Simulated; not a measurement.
Values are calculated unless marked as measured or tabulated.
Rb, configuration [Kr] 5s1. Code: a radial shooting solver on a logarithmic mesh with Libxc functionals. Model: scalar-relativistic Kohn-Sham, PBEsol, spin-polarised, spherical densities, point nucleus; open shells are filled with parallel spins first (spin-orbit coupling, left out, can overturn this in heavy ions).

Radial electron density D(r) = 4 pi r^2 rho(r):

```
   r/bohr * D(r) (the largest magnitude, 53.8, reaches the edge; | marks zero)
 0.006421 |            *
 0.008772 |                   *
  0.01198 |                            *
  0.01637 |                                     *
  0.02237 |                                            *
  0.03056 |                                              *
  0.04141 |                                          *
  0.05657 |                                      *
  0.07729 |                                           *
   0.1056 |                                                     *
   0.1442 |                                                      *
   0.1971 |                                        *
   0.2692 |                               *
   0.3649 |                                      *
   0.4985 |                                   *
    0.681 |                  *
   0.9303 |        *
    1.271 |      *
    1.736 |    *
    2.372 | *
    3.215 |*
    4.392 *
        6 *
    8.197 *
     11.2 *
     15.3 *
```

D(r) has 3 maxima, at r = 0.0282, 0.126, 0.411 bohr, and minima at 0.0579, 0.263 bohr, inside which lie 2.05, 11.03 electrons.

Time and hardware: the calculation behind this took 0.25 s (wall time) on one thread (processor not recorded).
